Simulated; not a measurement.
Reactions of C4H6ClF (`C=C(C)C(F)Cl`).

Program: an electronic-structure code. Geometries: PBE0-D4/def2-TZVP. ΔE: electronic, gas phase. CBS: MP2 limit from def2 TZ/QZ plus the TZ coupled-cluster correction, frozen cores. This one scheme is used for every species. For Ga outer-core shells are correlated without core-valence functions, which leaves a few kJ/mol of doubt a bond. Scalar relativity is left out up to krypton. Each species was taken in one conformer, which may not be the lowest.

Problem. Order these by ΔE at CCSD(T)/CBS, lowest first. (Best estimate.)
A. `C=C(C)C(F)Cl` + `COB(F)F` → `CCOB(F)F` + `C=CC(F)Cl`
B. `C=C(C)C(F)Cl` + `C=N` → `C=NC(=C)C` + `FCCl`
C. `C=C(C)C(F)Cl` + HCl → `FC(Cl)Cl` + `C=CC`
D. `C=C(C)C(F)Cl` + `[NH2][Ga]([NH2])[OH]` → `C[O][Ga]([NH2])[NH2]` + `C=CC(F)Cl`

Solution. A (+0.4 kcal/mol), B (+3.2 kcal/mol), C (+13.3 kcal/mol), D (+18.7 kcal/mol).

Largest T1 diagnostic: 0.013, for `[NH2][Ga]([NH2])[OH]`.

Wall-clock times of runs on species here: PBE0-D4/def2-TZVP vibrational analysis (10 runs), 1.5 s to 8.5 min each. They ran on 2 to 4 threads of various AMD EPYC, Arm Neoverse and Intel Xeon processors (where recorded). Some shared hosts; development build.
